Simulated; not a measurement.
Reactions of CH10B2Si2, SMILES `B[SiH](B)[SiH2]C`.

Isolated molecules relaxed with PBE0-D4/def2-TZVP; ΔE leaves out vibrations. CCSD(T)/CBS is the MP2 limit (def2-TZVPP, def2-QZVPP) plus CCSD(T) − MP2 in def2-TZVPP, frozen cores. This one scheme is used for every species, atoms too. No spin–orbit coupling; open shells (•) take unrestricted orbitals. Spin–orbit coupling would lower the free atoms: a little for B, C, Si. Elements past krypton have def2 core potentials. Bonds to Br, Te are less sure, by a few kJ/mol each and by 10 to 20 or more in all where they break to atoms, as the def2 sets lack core-valence functions. Scalar relativity is left out up to krypton. One conformer a species, not always the lowest.

```json
{"reaction": "`B[SiH](B)[SiH2]C` + H–F → `B[SiH](B)F` + `C[SiH3]`", "CCSD/CBS(def2) (kcal/mol)": "-26.2", "CCSD(T)/CBS(def2) (kcal/mol)": "-23.9"}
{"reaction": "`B[SiH](B)[SiH2]C` + H₂ → `B[SiH2]B` + `C[SiH3]`", "CCSD/CBS(def2) (kcal/mol)": "-2.3", "CCSD(T)/CBS(def2) (kcal/mol)": "0.0"}
{"reaction": "`B[SiH](B)[SiH2]C` + `CCO` → `CCO[SiH2]C` + `B[SiH2]B`", "CCSD/CBS(def2) (kcal/mol)": "-19.7", "CCSD(T)/CBS(def2) (kcal/mol)": "-18.1"}
{"reaction": "`B[SiH](B)[SiH2]C` + H₂O → `B[SiH](B)O` + `C[SiH3]`", "CCSD/CBS(def2) (kcal/mol)": "-14.9", "CCSD(T)/CBS(def2) (kcal/mol)": "-13.0"}
{"reaction": "`B[SiH](B)[SiH2]C` + `[AlH2][SiH2]Cl` → `C[SiH2][SiH]([AlH2])Cl` + `B[SiH2]B`", "CCSD/CBS(def2) (kcal/mol)": "2.1", "CCSD(T)/CBS(def2) (kcal/mol)": "2.8"}
{"reaction": "`B[SiH](B)[SiH2]C` + HBr → `C[SiH2]Br` + `B[SiH2]B`", "CCSD/CBS(def2) (kcal/mol)": "-21.2", "CCSD(T)/CBS(def2) (kcal/mol)": "-19.6"}
{"reaction": "`B[SiH](B)[SiH2]C` + `[SiH3][TeH]` → `C[SiH2][Te][SiH3]` + `B[SiH2]B`", "CCSD/CBS(def2) (kcal/mol)": "-13.3", "CCSD(T)/CBS(def2) (kcal/mol)": "-12.6"}
{"reaction": "`B[SiH](B)[SiH2]C` → `B[SiH](C)B[SiH3]`", "CCSD/CBS(def2) (kcal/mol)": "6.8", "CCSD(T)/CBS(def2) (kcal/mol)": "7.5"}
{"reaction": "`B[SiH](B)[SiH2]C` + `CN[SiH3]` → `C[SiH2]N(C)[SiH3]` + `B[SiH2]B`", "CCSD/CBS(def2) (kcal/mol)": "-10.7", "CCSD(T)/CBS(def2) (kcal/mol)": "-9.7"}
{"reaction": "`B[SiH](B)[SiH2]C` → 2 B• + C• + 10 H• + 2 Si•", "CCSD/CBS(def2) (kcal/mol)": "1159.9", "CCSD(T)/CBS(def2) (kcal/mol)": "1171.1"}
```

Largest T1 diagnostic: 0.015, for `B[SiH2]B`.

Wall times of runs on species here (2 to 16 atoms): CCSD(T)/def2-QZVPP single point (4 runs), 0.15 to 6.5 s each on 2 threads; MP2/def2-QZVPP single point (14 runs), 4 s to 1.7 min each on 2 to 4 threads, plus one NVIDIA H100 GPU for 2 of the runs; PBE0-D4/def2-TZVP relaxation (19 runs), 0.15 s to 2.6 min each on 2 to 4 threads, plus one NVIDIA H100 GPU for 2 of the runs; PBE0-D4/def2-TZVP vibrational analysis (15 runs), 0.15 s to 7 min each on 2 to 4 threads, plus one NVIDIA H100 GPU for one of the runs. They ran on various AMD EPYC, Arm Neoverse and Intel Xeon processors (where recorded). Some hosts and some GPUs were shared, and the program was a development build.
